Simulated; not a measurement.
`B[SiH2][SiH](C)F` + `CS[SiH3]` → `B[SiH2]CS[SiH3]` + `C[SiH2]F`  (formal exchange of groups at the Si–Si bond)

Computed with an electronic-structure code on PBE0-D4/def2-TZVP structures; ΔE is electronic, products minus reactants. CCSD(T)/CBS is the MP2 limit (def2-TZVPP, def2-QZVPP) plus CCSD(T) − MP2 in def2-TZVPP, frozen cores. DFT in def2-TZVPP. Each species was taken in one conformer, which may not be the lowest.

CCSD(T)/CBS gives +0.11 eV.

(1) Another level gave +0.24 eV. Which?
A. HF/def2-TZVPP
B. CCSD/def2-TZVPP
C. PBE0-D4/def2-TZVPP
D. LC-ωPBE/def2-TZVPP

Largest T1 diagnostic among the species: 0.013.

## Answers

(1) C. PBE0-D4 0.24, HF/def2-TZVPP 0.06, LC-ωPBE 0.18, CCSD/def2-TZVPP 0.10 eV.

Leaving LDA and LC-ωPBE aside and taking each functional with its dispersion term where it has one, the values, not all of them listed here, spread over 0.21 eV, from ωB97M-V to PBE-D4. LDA lies −0.06 eV from PBE without D4. The D4 term adds −0.03 eV with B3LYP and −0.02 eV with PBE0; it sums over pairs of atoms, weighted by their polarisabilities, and B3LYP, whose exchange is more repulsive, gets the larger term.

B3LYP here is the variant with VWN-RPA as its local correlation; programs differ in this.

CCSD(T)/CBS has its own doubt, a few kJ/mol and more with outer-core shells, so smaller differences from it don't rank the levels.

Wall-clock times of runs on species here (8 to 14 atoms): PBE-D4/def2-TZVPP single point (4 runs), 1.1 to 3.2 s each; PBE0-D4/def2-TZVP vibrational analysis (4 runs), 39 s to 3.7 min each. They ran on 2 to 4 threads of various AMD EPYC and Arm Neoverse processors. The hosts were shared, so the times are rough. The program was a development build.
